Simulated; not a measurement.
Two isomers of C2H8OSSi: A = `C[SiH](S)CO`, B = `[SiH3]OCCS`.

Program: an electronic-structure code. Geometries: PBE0-D4/def2-TZVP. ΔE: electronic, gas phase. CBS: MP2 limit from def2 TZ/QZ plus the TZ coupled-cluster correction, frozen cores. Functionals use def2-TZVPP. B3LYP here is the variant with VWN-RPA as its local correlation; programs differ in this. One conformer a species, not always the lowest.

A:

```xyz
13

C     1.040   -0.477    1.493
Si   -0.437   -0.291    0.370
S    -1.528    1.531    0.739
C     0.051   -0.262   -1.454
O    -1.032    0.095   -2.291
H     0.732   -0.478    2.540
H     1.750    0.340    1.346
H     1.559   -1.418    1.287
H    -1.459   -1.339    0.623
H    -0.462    2.333    0.567
H     0.913    0.409   -1.598
H     0.383   -1.259   -1.761
H    -1.510    0.815   -1.861
```

B:

```xyz
13

Si    1.890   -1.382   -0.317
O     0.979   -0.135    0.251
C    -0.404   -0.022   -0.012
C    -0.922    1.230    0.659
S    -2.700    1.452    0.435
H     1.380   -2.684    0.195
H     1.855   -1.422   -1.805
H     3.270   -1.142    0.161
H    -0.949   -0.895    0.368
H    -0.584    0.035   -1.095
H    -0.379    2.108    0.307
H    -0.770    1.160    1.738
H    -2.667    1.698   -0.885
```

(1) Which isomer does CCSD(T)/CBS put lower? Give the gap. (Estimate.)

(2) Give E(B) − E(A) in kJ/mol with B3LYP-D4, CCSD(T)/def2-TZVPP, MP2/def2-TZVPP, PBE-D4, ωB97M-V, B2PLYP, B3LYP. (An estimate is asked.)

Largest T1 diagnostic: 0.011.

Results:

(1) The calculation gave: A, by 43.5 kJ/mol.

(2) Computed: B3LYP-D4 43.2, CCSD(T)/def2-TZVPP 39.9, MP2/def2-TZVPP 43.1, PBE-D4 62.0, ωB97M-V 48.3, B2PLYP 38.2, B3LYP 38.1. None reverses the order clearly.

From PBE to PBE0 (25 % exact exchange), in def2-TZVPP and without D4, E(B) − E(A) moves by −4.4 kJ/mol. In def2-TZVPP, CCSD(T) changes the Hartree–Fock value by +27.7 kJ/mol (the triples alone add +3.6 kJ/mol) and MP2 changes it by +30.9 kJ/mol.

Wall-clock times of runs on species here (13 atoms): PBE-D4/def2-TZVPP single point (2 runs), 3.3 to 3.7 s each; PBE0-D4/def2-TZVPP single point (2 runs), 4.3 to 4.9 s each; B97M-V/def2-TZVPP single point, 15 s; wB97M-V/def2-TZVPP single point (2 runs), 16 to 19 s each; PBE0-D4/def2-TZVP vibrational analysis, 4.7 min; CCSD(T)/def2-TZVPP single point (2 runs), 4.8 to 5.9 min each. They ran on 4 threads of Arm Neoverse V1 (where recorded). Some hosts were shared with other jobs. The program was a development build.
